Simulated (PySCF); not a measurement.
These are PBE-D3(BJ)/def2-TZVP // TPSS-D3(BJ)/def2-SVP in PySCF values and carry that method's errors. Isolated molecules, 0 K electronic values unless said otherwise. One relaxed conformer stands for a flexible species; it need not be the lowest. 

Reference species: [Ti(NH2)3(CH3)] (neutral, multiplicity 1).

The HOMO–LUMO gap is 3.67 eV. The charge on the central atom (Mulliken) is 1.39 e, the charge on the central atom (meta-Löwdin) comes out as 1.13 e and the coordination number is 4.

Changed species: [Ti(NH2)4] (0 of 4 NH2 replaced by CH3; the reference has 1 of 4 NH2 replaced by CH3).

### Question
Give the shifts of the HOMO–LUMO gap, charge on the central atom (Mulliken), charge on the central atom (meta-Löwdin) and coordination number.

### Answer
the HOMO–LUMO gap increases by 0.02 eV, to 3.69 eV; the charge on the central atom (Mulliken) rises by 0.07 e, to 1.46 e; the charge on the central atom (meta-Löwdin) hardly moves; the coordination number stays essentially unchanged.
